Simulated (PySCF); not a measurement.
Nuclear quadrupole coupling in `Cn1cccc1O[SiH3]`

Species: C5H9NOSi.
Atom-mapped SMILES: `[CH3:1][n:2]1[cH:3][cH:4][cH:5][c:6]1[O:7][SiH3:8]` (hydrogens: H9, H10, H11 on C1; H12 on C3; H13 on C4; H14 on C5; H15, H16, H17 on Si8)

Geometry (GFN2-xTB, Å), atoms numbered from 1 in this order:
```xyz
17
C5H9NOSi angstrom
C     -1.463   -1.522   -0.664
N     -1.070   -0.185   -0.317
C     -1.876    0.916   -0.286
C     -1.137    1.987    0.128
C      0.175    1.527    0.365
C      0.176    0.187    0.085
O      1.147   -0.741    0.137
Si     2.719   -0.618    0.535
H     -0.611   -2.045   -1.099
H     -1.796   -2.075    0.220
H     -2.276   -1.490   -1.388
H     -2.909    0.848   -0.565
H     -1.487    2.993    0.251
H      1.018    2.098    0.699
H      2.878   -0.133    1.906
H      3.085   -2.017    0.365
H      3.421    0.282   -0.381
```

Field gradients from the PBE0/pcSseg-1 density (PySCF, non-relativistic), principal values in atomic units, ordered |Vxx| ≤ |Vyy| ≤ |Vzz|:

```json
{"atom": "N2", "Vxx": "0.2824", "Vyy": "0.4506", "Vzz": "-0.7330"}
{"atom": "O7", "Vxx": "-0.6387", "Vyy": "-1.0173", "Vzz": "1.6561"}
```

Question: Find the asymmetry η = (Vxx − Vyy)/Vzz and the couplings χ = eQV/h (234.96 MHz × Q in barn × V in au), with Q(14N) = 0.02044 b, Q(17O) = −0.0256 b.

Answer: 
```json
{"atom": "N2", "environment": "pyrrole-type nitrogen", "nucleus": "14N", "η": "0.23", "χzz (MHz)": "-3.521", "χxx (MHz)": "1.356", "χyy (MHz)": "2.164"}
{"atom": "O7", "environment": "silyl ether oxygen", "nucleus": "17O", "η": "0.23", "χzz (MHz)": "-9.96", "χxx (MHz)": "3.84", "χyy (MHz)": "6.12"}
```

Question: What is Vzz at O7 in SI units (1 au = 9.71736 × 10²¹ V/m²)?

Answer: 1.6561 au = 16.092 × 10²¹ V/m².

Question: And the gradient at the other heavy atoms, for which no coupling is worked out here?

Answer: 
```json
{"atom": "C1", "environment": "N-methyl carbon", "Vzz (au)": "0.313", "η": "0.10"}
{"atom": "C3", "environment": "aromatic CH next to a ring nitrogen", "Vzz (au)": "0.212", "η": "0.96"}
{"atom": "C4", "environment": "aromatic CH carbon", "Vzz (au)": "0.164", "η": "0.24"}
{"atom": "C5", "environment": "aromatic CH carbon", "Vzz (au)": "0.055", "η": "0.66"}
{"atom": "C6", "environment": "aromatic carbon bearing oxygen", "Vzz (au)": "0.299", "η": "0.33"}
{"atom": "Si8", "environment": "oxygen-bound silicon", "Vzz (au)": "0.632", "η": "0.07"}
```

Question: What couplings would deuterons (Q(2H) = 0.00286 b) have in place of the hydrogens, at this geometry?

Answer: 
```json
{"atom": "H9", "bonded to": "C1", "bond length (Å)": "1.090", "Vzz (au)": "0.3008", "η": "0.07", "χzz (kHz)": "202"}
{"atom": "H10", "bonded to": "C1", "bond length (Å)": "1.094", "Vzz (au)": "0.2960", "η": "0.06", "χzz (kHz)": "199"}
{"atom": "H11", "bonded to": "C1", "bond length (Å)": "1.089", "Vzz (au)": "0.3044", "η": "0.07", "χzz (kHz)": "205"}
{"atom": "H12", "bonded to": "C3", "bond length (Å)": "1.072", "Vzz (au)": "0.3481", "η": "0.12", "χzz (kHz)": "234"}
{"atom": "H13", "bonded to": "C4", "bond length (Å)": "1.072", "Vzz (au)": "0.3510", "η": "0.07", "χzz (kHz)": "236"}
{"atom": "H14", "bonded to": "C5", "bond length (Å)": "1.071", "Vzz (au)": "0.3533", "η": "0.10", "χzz (kHz)": "237"}
{"atom": "H15", "bonded to": "Si8", "bond length (Å)": "1.463", "Vzz (au)": "0.1585", "η": "0.04", "χzz (kHz)": "106"}
{"atom": "H16", "bonded to": "Si8", "bond length (Å)": "1.455", "Vzz (au)": "0.1663", "η": "0.03", "χzz (kHz)": "112"}
{"atom": "H17", "bonded to": "Si8", "bond length (Å)": "1.463", "Vzz (au)": "0.1585", "η": "0.04", "χzz (kHz)": "107"}
```

The structure is a single GFN2-xTB conformer in the gas phase; no vibrational or solvent corrections. GFN2-xTB bond lengths can be off by several hundredths of an ångström, more for odd bonds, and the gradients follow them. The small basis limits the accuracy of the gradients.

Time and hardware: the PBE0/pcSseg-1 NMR shielding run behind this (17 atoms in its input) took 53 s on one thread of Arm Neoverse N1, with a peak memory of 0.84 GiB. The host was shared with other jobs, which can slow a run.
